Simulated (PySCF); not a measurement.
A series of related molecules.

All values: CAM-B3LYP/def2-SVPD (PySCF) at GFN2-xTB geometries, gas phase, one conformer each. Core orbitals are frozen in the response; Δα² is half the sum of the squared differences of the principal polarisabilities.

Task: Rank by dipole moment, highest first.
A. `[NH2:1][C:2](=[O:3])[C:4](=[O:5])[CH2:6][O:7][SiH3:8]` with H–N1–C2–O3 0° and 180°, N1–C2–C4–O5 0°, C2–C4–C6–O7 180°, C4–C6–O7–Si8 180°
B. `[CH2:1]=[N:2][C:3](=[O:4])[CH2:5][O:6][SiH3:7]` with C1–N2–C3–O4 -93°, N2–C3–C5–O6 174°, C3–C5–O6–Si7 -3°
C. `[CH3:1][C:2](=[O:3])[C:4](=[O:5])[CH2:6][O:7][SiH3:8]` with C1–C2–C4–O5 0°, C2–C4–C6–O7 180°, C4–C6–O7–Si8 180°
D. `[CH3:1][C:2]#[C:3][C:4](=[O:5])[CH2:6][O:7][SiH3:8]` with C3–C4–C6–O7 -8°, C4–C6–O7–Si8 170°
E. `[CH3:1][C:2](=[O:3])[CH2:4][O:5][SiH3:6]` with C1–C2–C4–O5 0°, C2–C4–O5–Si6 177°

Result: B (5.17 D), D (3.48 D), E (2.77 D), A (0.96 D), C (0.77 D).

Task: Rank by polarisability anisotropy Δα, lowest first.
A. `[NH2:1][C:2](=[O:3])[C:4](=[O:5])[CH2:6][O:7][SiH3:8]` with H–N1–C2–O3 0° and 180°, N1–C2–C4–O5 0°, C2–C4–C6–O7 180°, C4–C6–O7–Si8 180°
B. `[CH2:1]=[N:2][C:3](=[O:4])[CH2:5][O:6][SiH3:7]` with C1–N2–C3–O4 -93°, N2–C3–C5–O6 174°, C3–C5–O6–Si7 -3°
C. `[CH3:1][C:2](=[O:3])[CH2:4][O:5][SiH3:6]` with C1–C2–C4–O5 0°, C2–C4–O5–Si6 177°
D. `[CH3:1][C:2]#[C:3][C:4](=[O:5])[CH2:6][O:7][SiH3:8]` with C3–C4–C6–O7 -8°, C4–C6–O7–Si8 170°
E. `[CH3:1][C:2](=[O:3])[C:4](=[O:5])[CH2:6][O:7][SiH3:8]` with C1–C2–C4–O5 0°, C2–C4–C6–O7 180°, C4–C6–O7–Si8 180°

Result: C (2.92 Å³), E (4.20 Å³), A (4.57 Å³), B (5.98 Å³), D (6.44 Å³).

All values together:

```csv
SMILES,formula,μ (D),HOMO (eV),LUMO (eV),α (Å³),Δα (Å³),electrons,α per electron (Å³)
CC(=O)CO[SiH3],C3H8O2Si,2.77,-8.86,0.59,10.19,2.92,56,0.182
C=NC(=O)CO[SiH3],C3H7NO2Si,5.17,-9.13,-0.59,11.48,5.98,62,0.185
CC#CC(=O)CO[SiH3],C5H8O2Si,3.48,-9.12,-0.52,13.67,6.44,68,0.201
CC(=O)C(=O)CO[SiH3],C4H8O3Si,0.77,-8.80,-1.44,12.15,4.20,70,0.174
NC(=O)C(=O)CO[SiH3],C3H7NO3Si,0.96,-8.92,-0.97,11.72,4.57,70,0.167
```

Conformers: `[CH3:1][C:2](=[O:3])[CH2:4][O:5][SiH3:6]` with C1–C2–C4–O5 0°, C2–C4–O5–Si6 177°; `[CH2:1]=[N:2][C:3](=[O:4])[CH2:5][O:6][SiH3:7]` with C1–N2–C3–O4 -93°, N2–C3–C5–O6 174°, C3–C5–O6–Si7 -3°; `[CH3:1][C:2]#[C:3][C:4](=[O:5])[CH2:6][O:7][SiH3:8]` with C3–C4–C6–O7 -8°, C4–C6–O7–Si8 170°; `[CH3:1][C:2](=[O:3])[C:4](=[O:5])[CH2:6][O:7][SiH3:8]` with C1–C2–C4–O5 0°, C2–C4–C6–O7 180°, C4–C6–O7–Si8 180°; `[NH2:1][C:2](=[O:3])[C:4](=[O:5])[CH2:6][O:7][SiH3:8]` with H–N1–C2–O3 0° and 180°, N1–C2–C4–O5 0°, C2–C4–C6–O7 180°, C4–C6–O7–Si8 180°.

Time and hardware: 5 timed runs behind this (TDDFT CAM-B3LYP/def2-SVPD; inputs of 14 to 16 atoms) took 58 s to 2.1 min of wall time each (median 1.8 min), on one thread of Arm Neoverse N1. The hosts were shared with other jobs, which can slow a run.
